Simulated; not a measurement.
Correlation energies from several functionals, in hartree. Species: Th87+ [He] 2s1; Ra47+ [Kr] 4d5; No [Rn] 5f14 7s2. Method: non-relativistic Kohn-Sham, exchange-only PBE, spin-polarised, spherical densities, point nucleus; computed with a radial shooting solver on a logarithmic mesh with Libxc functionals. Every spin shell is full or empty, so the densities are truly spherical. Functionals are evaluated on that one density, not self-consistently.

| functional | Th87+ | Ra47+ | No |
|---|---|---|---|
| PW92 | -0.41116 | -5.1034 | -10.970 |
| Wigner | -0.12003 | -2.2010 | -5.5262 |
| Chachiyo | -0.40857 | -5.0577 | -10.860 |
| PBE | -0.058684 | -2.4835 | -6.6113 |
| PBEsol | -0.077977 | -2.8413 | -7.3589 |
| LYP | -0.097063 | -2.3143 | -5.6491 |
| PW91 | -0.099783 | -2.7939 | -7.0689 |
| AM05 | -0.36003 | -4.7733 | -10.391 |
| SCAN | -0.063649 | -2.4955 | -6.6865 |
| B95 | -0.14516 | -3.5279 | -8.2674 |
| Tao-Mo | -0.041691 | -2.4118 | -6.4925 |

Cost: 3 timed runs behind this took 0.08 to 0.34 s of wall time each, on one thread (processor not recorded).
